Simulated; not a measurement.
Results of a calculation; reference values are marked as such.
Fractional charge and spin in the 7s shell of curium: the spin-up occupation runs from 0 to 1 and the spin-down occupation from 0 to 1; the fullest corner is Cm, [Rn] 5f(up 3.5, down 3.5) 6d(up 0.5, down 0.5) 7s(up 1, down 1). Level of theory: scalar-relativistic Kohn-Sham, r2SCAN, spin-polarised, spherical densities, finite nucleus; meta-GGA in the generalised Kohn-Sham scheme; Fermi nuclear charge, rms radius of each element as measured or else 0.836 A^(1/3) + 0.57 fm (a radial shooting solver on a logarithmic mesh with Libxc functionals). Energy (eV) above the fullest corner. The planes named below are the two flat planes that join the four corners, with an edge along up + down = one added electron.

down \ up       0     0.5      1
0          19.519  12.533  6.764
0.5        12.533   7.119  2.846
1           6.764   2.846  0.000

Corners above the fullest one (they belong to Cm+ and the next ion): (up 1, down 0) 6.764 eV, (up 0, down 1) 6.764 eV, (up 0, down 0) 19.519 eV. With half an added electron in each spin the energy lies 0.355 eV from the planes, and with half an added electron in spin up alone -0.609 eV. The planes are only a guide here: the flat-plane condition holds for ground states with one frontier orbital, while this shell lies below other occupied shells, so the corners above the fullest one are inner-hole states and not the ground states of those ions.

Cost: 6 timed runs behind this took 0.41 to 0.46 s of wall time each (median 0.43 s), on one thread (processor not recorded).
